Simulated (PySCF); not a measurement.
The same groups moved round the core (silole methyl+methyl+methyl+methyl). All species are isolated molecules in the gas phase. Strings in code marks are SMILES.

Quantity: electronic energy of isomers of C8H14Si relative to `CC1=C[Si](C)(C)C=C1C`, in eV.

A: `CC1=CC(C)=C(C)[Si@@H]1C`
B: `CC1=C(C)C(C)=C(C)[SiH2]1`
C: `CC1=CC=C(C)[Si]1(C)C`
D: `CC1=C[Si](C)(C)C(C)=C1`
E: `CC1=C[Si@@H](C)C(C)=C1C`
F: `CC1=C(C)[Si](C)(C)C=C1`

Task: Put the candidates in order of electronic energy of isomers of C8H14Si relative to `CC1=C[Si](C)(C)C=C1C`, lowest first, for ωB97X-D3(BJ)/def2-TZVP // B3LYP-D3(BJ)/def2-SVP (PySCF).

Result: D (0.030 eV), F (0.089 eV), C (0.108 eV), E (0.430 eV), A (0.47 eV), B (0.88 eV)
